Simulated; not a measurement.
Rn71+, 15 electrons, occupied as [Ne] 3s2 3p3 (the NIST ground configuration).

Method: scalar-relativistic Kohn-Sham, BLYP, spin-polarised, spherical densities, finite nucleus; open shells are filled with parallel spins first (spin-orbit coupling, left out, can overturn this in heavy ions); Fermi nuclear charge, rms radius 5.6915 fm; computed with a radial shooting solver on a logarithmic mesh with Libxc functionals.

Energy parts (hartree):
total: -17247.6890
kinetic: 20526.5552
electron-nucleus: -39019.0147
Hartree: 1441.9515
exchange-correlation: -197.1810

Orbitals (lengths in bohr, moments of r in powers of bohr; <r^-3> diverges for s and p1/2):
orbital  occ.  eigenvalue (hartree)  <1/r>  <r^-3>      <r>
1s up       1             -3854.391  109.3       -  0.01504
1s down     1             -3853.874  109.3       -  0.01504
2s up       1             -882.8152  25.98       -  0.06263
2s down     1             -882.4388  25.98       -  0.06261
2p up       3             -784.0514  22.41   36700  0.05724
2p down     3             -783.5285  22.41   36690  0.05723
3s up       1             -354.9198  10.38       -   0.1521
3s down     1             -353.3082  10.37       -   0.1522
3p up       3             -326.2339  9.361   10390   0.1517
3p down     0             -324.6365  9.354   10380   0.1519
3d up       0             -304.7743  8.747    1264   0.1347
3d down     0             -303.4442  8.760    1270   0.1346
4s up       0             -188.3740  5.446       -   0.2853
4s down     0             -188.2482  5.393       -   0.2874

The highest occupied level is 3p up at -8877.3 eV. Summed over all electrons, <r^2> = 0.1666 bohr^2, which gives a Langevin (diamagnetic) susceptibility term of -0.132 x 10^-6 cm^3/mol. The spin density at the nucleus is -221.8 e/bohr^3 (1s -345.6, 2s 31.8, 3s 92.0). The electron density at the nucleus is 4.09e+06 e/bohr^3 (large components only). The density falls to 0.001 e/bohr^3 at r = 0.48 bohr.

Cost: the calculation behind this took 0.11 s of wall time on one thread (processor not recorded).
